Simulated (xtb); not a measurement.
CH3S, charge -1, singlet, geometry from GFN2-xTB, atoms displaced at random by about 0.06 Å a coordinate; GFN2-xTB in xtb 6.7.1.

Starting point, a job that works:

Input for xtb:
```
$ xtb mol.xyz --gfn 2 --chrg -1 --uhf 0 --ohess --json

# file mol.xyz
5

C      0.03288673     1.07158249     0.01517266
S     -0.06505697    -0.67541264     0.05134064
H     -1.07912346     1.49993408    -0.06468482
H      0.39276599     1.43097548     0.98599782
H      0.56869812     1.58739151    -0.90642955
```

It converges to -7.10326 Eh.

Edit:
```diff
-$ xtb mol.xyz --gfn 2 --chrg -1 --uhf 0 --ohess --json
+$ xtb mol.xyz --gfn 3 --chrg -1 --uhf 0 --ohess --json
```

Task: Predict the outcome of the edited job.

Result: --gfn 3 names no method. The program accepts it and gives the same energy as the correct input, -7.10326 Eh, so here the slip does no harm.

Edit:
```diff
-$ xtb mol.xyz --gfn 2 --chrg -1 --uhf 0 --ohess --json
+$ xtb mol.xyz --gfn 2 --chrg -1 --uhf 0 --ohess --charge=0 --json
```

Task: Predict the outcome of the edited job.

Result: An option is misspelt. The program ignores the option; the run is otherwise unchanged.

Edit:
```diff
-$ xtb mol.xyz --gfn 2 --chrg -1 --uhf 0 --ohess --json
+$ xtb mol.xyz --gfn 2 --chrg -1 --uhf 0 --ohess --iterations 3 --json
```

Task: Predict the outcome of the edited job.

Result: --iterations 3 is too few SCF cycles. The run doesn't converge: `-1- scf: Self consistent charge iterator did not converge`.
